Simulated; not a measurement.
A set of 12 reactions (ligand exchange), with CCSD(T)/CBS values in kJ/mol:

```json
{"reaction": "`[CH3][AlH][CH2][GaH2]` + `C=N` → `C=[N][GaH2]` + `[CH3][AlH][CH3]`", "ΔE": "-11.1"}
{"reaction": "`O[SiH2]S[SiH2]Cl` + `C[SiH](O)F` → `C[SiH](F)O[SiH2]O` + `S[SiH2]Cl`", "ΔE": "-54.8"}
{"reaction": "`C[NH][Al]([OH])[SH]` + CH₃OH → `C[O][Al]([OH])[SH]` + CH₃NH₂", "ΔE": "-41.1"}
{"reaction": "`C=C[SiH2][SiH2]F` + `O[SiH3]` → `F[SiH2]O[SiH3]` + `C=C[SiH3]`", "ΔE": "-140.3"}
{"reaction": "`O[SiH2][SiH]([SiH3])S` + `[CH3][In]([NH2])[OH]` → `[CH3][In]([NH2])[O][SiH3]` + `O[SiH2][SiH2]S`", "ΔE": "-104.6"}
{"reaction": "`O=C=NB(F)F` + NH₃ → `NB(F)F` + `N=C=O`", "ΔE": "-17.1"}
{"reaction": "`FB(F)[Si](Cl)(Cl)Cl` + H₂Se → `FB(F)[SeH]` + `Cl[SiH](Cl)Cl`", "ΔE": "-80.6"}
{"reaction": "`[F][Zn][GaH2]` + `CNC` → `C[N](C)[GaH2]` + `[F][ZnH]`", "ΔE": "-5.9"}
{"reaction": "`C=C[SiH2][SiH2]F` + `B[SiH2]O` → `B[SiH2]O[SiH2]F` + `C=C[SiH3]`", "ΔE": "-142.4"}
{"reaction": "`N=CC[SiH2][SiH3]` + `[SH][GeH3]` → `[SiH3][SiH2][S][GeH3]` + `CC=N`", "ΔE": "-69.9"}
{"reaction": "`[CH3][Ge]([F])([F])[AlH2]` + `N=CO` → `N=C[O][AlH2]` + `[CH3][GeH]([F])[F]`", "ΔE": "-99.6"}
{"reaction": "`C=NBF` + H–F → `FBF` + `C=N`", "ΔE": "-72.2"}
```

Gas-phase electronic energies from the program, PBE0-D4/def2-TZVP geometries. CBS: MP2 limit from def2 TZ/QZ plus the TZ coupled-cluster correction, frozen cores. This one scheme is used for every species. DFT in def2-TZVPP. B3LYP here is the variant with VWN-RPA as its local correlation; programs differ in this. def2 core potentials past Kr. For Ga, Ge, In, Se outer-core shells are correlated without core-valence functions, which leaves a few kJ/mol of doubt a bond. Scalar relativity is left out up to krypton. Each species was taken in one conformer, which may not be the lowest.

**Question.** Give the mean, mean absolute and largest difference (level minus CCSD(T)/CBS, kJ/mol) for: r2SCAN-D4, PBE0-D4, ωB97X-V, B2PLYP, r2SCAN, PBE0, B3LYP, MP2/def2-TZVPP, SCS-MP2/def2-TZVPP, CCSD/def2-TZVPP, HF/def2-QZVPP, MP2/def2-QZVPP, SCS-MP2/def2-QZVPP, MP2/CBS(def2). (Estimate.)

**Answer.** The program gave:
```json
{"level": "r2SCAN-D4", "mean": "1.6", "mean absolute": "3.9", "largest": "-10.5"}
{"level": "PBE0-D4", "mean": "8.5", "mean absolute": "9.2", "largest": "18.8"}
{"level": "ωB97X-V", "mean": "0.9", "mean absolute": "2.9", "largest": "-5.7"}
{"level": "B2PLYP", "mean": "-2.7", "mean absolute": "3.5", "largest": "-11.1"}
{"level": "r2SCAN", "mean": "1.3", "mean absolute": "3.8", "largest": "-11.1"}
{"level": "PBE0", "mean": "7.8", "mean absolute": "9.0", "largest": "19.3"}
{"level": "B3LYP", "mean": "0.1", "mean absolute": "4.9", "largest": "-14.8"}
{"level": "MP2/def2-TZVPP", "mean": "-4.2", "mean absolute": "4.9", "largest": "-15.1"}
{"level": "SCS-MP2/def2-TZVPP", "mean": "-6.0", "mean absolute": "6.7", "largest": "-11.7"}
{"level": "CCSD/def2-TZVPP", "mean": "-3.0", "mean absolute": "3.9", "largest": "-8.2"}
{"level": "HF/def2-QZVPP", "mean": "-12.8", "mean absolute": "16.9", "largest": "-30.5"}
{"level": "MP2/def2-QZVPP", "mean": "-3.6", "mean absolute": "4.7", "largest": "-9.8"}
{"level": "SCS-MP2/def2-QZVPP", "mean": "-5.5", "mean absolute": "5.7", "largest": "-11.6"}
{"level": "MP2/CBS(def2)", "mean": "-2.5", "mean absolute": "4.3", "largest": "-7.3"}
```

The largest T1 diagnostic in the set is 0.018, for `N=C=O` (customary mark 0.02).

CCSD(T)/CBS is a level of theory with its own doubt, and the functionals carry their triple-zeta basis error, so these figures describe this set and don't rank the functionals.

Wall-clock times of runs on species here (2 to 14 atoms): PBE0-D4/def2-TZVPP single point (45 runs), 0.15 to 8 s each on 2 to 4 threads, plus one NVIDIA H100 GPU for 2 of the runs; r2SCAN-D4/def2-TZVPP single point (45 runs), 0.5 to 11 s each on 2 to 4 threads, plus one NVIDIA H100 GPU for 2 of the runs; MP2/def2-QZVPP single point (33 runs), 3.4 to 41 s each on 2 to 4 threads, plus one NVIDIA H100 GPU for 4 of the runs; PBE0-D4/def2-TZVP relaxation (45 runs), 0.76 s to 1.9 min each on 2 to 4 threads, plus one NVIDIA H100 GPU for 4 of the runs; CCSD(T)/def2-TZVPP single point (43 runs), 0.25 s to 16 min each on 2 to 4 threads, plus one NVIDIA H100 GPU for 4 of the runs; PBE0-D4/def2-TZVP vibrational analysis (39 runs), 1.2 s to 10 min each on 2 to 4 threads, plus one NVIDIA H100 GPU for 2 of the runs. They ran on various AMD EPYC, Arm Neoverse and Intel Xeon processors (where recorded). Some hosts and some GPUs were shared with other jobs. The program was a development build.
